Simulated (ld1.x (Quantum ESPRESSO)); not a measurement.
**Pseudopotential generation for gallium (Ga): ultrasoft, PBE, scalar-relativistic.**

ld1.x (Quantum ESPRESSO) 7.5 input, shortened:

```
&input
   title='Ga', zed=31., rel=1, dft='PBE', iswitch=3,
   config='[Ar] 3d10 4s2 4p0.75 4f-2'
 /
 &inputp
   pseudotype=3, tm=.true., lloc=-1, rcloc=1.60,
   nlcc=.false.
 /
8
4S  1  0   2.00   0.00  1.80  1.95  0.0
4S  1  0   0.00   4.45  1.80  1.95  0.0
3P  2  1   6.00   0.00  0.95  1.10  0.0
4P  3  1   0.75   0.00  0.95  1.10  0.0
3D  3  2  10.00   0.00  1.35  1.50  0.0
3D  3  2   0.00  -0.70  1.35  1.50  0.0
4F  4  3  -2.00   0.10  1.70  1.95  0.0
4F  4  3  -2.00   2.75  1.70  1.95  0.0
 &test
   configts(1)='3p6 3d10 4s2 4p0.75'
 /
```

All-electron outer shells of the reference configuration (PBE, scalar-relativistic, ld1.x):

| shell | level (eV) | outermost node (bohr) | outermost maximum (bohr) |
| --- | --- | --- | --- |
| 2p | -1100.67 | – | 0.15 |
| 3s | -149.96 | 0.27 | 0.56 |
| 3p | -100.69 | 0.24 | 0.56 |
| 3d | -20.99 | – | 0.53 |
| 4s | -10.62 | 0.81 | 1.87 |
| 4p | -4.04 | 0.87 | 2.47 |

Q: Is the overlap operator S = 1 + Σ q|β⟩⟨β| positive definite (Bessel basis up to 400 Ry)?

A: Yes: its lowest eigenvalue is 0.25 (p channel).

Its largest configuration-test error is -11195 meV (3p5 3d10 4s2 4p1), which is poor. Test run stopped at test 7 of 7 (negative rho), 2 before it not solved. Not counted: 3p6 3d10 4s2 4p0 (pseudo-atom not self-consistent, printed error -10.9 eV); 3p6 3d10 4s1 4p0 (pseudo-atom not self-consistent, printed error +1.3 eV).

A Bessel basis up to 400 Ry misses an occupied level by 1.30 Ry, so cutoffs and ghosts were not judged. The potential misses its own reference levels by up to 0.7 eV.

Timing: the calculation behind this took 4.6 s of wall time on one thread (processor not recorded).
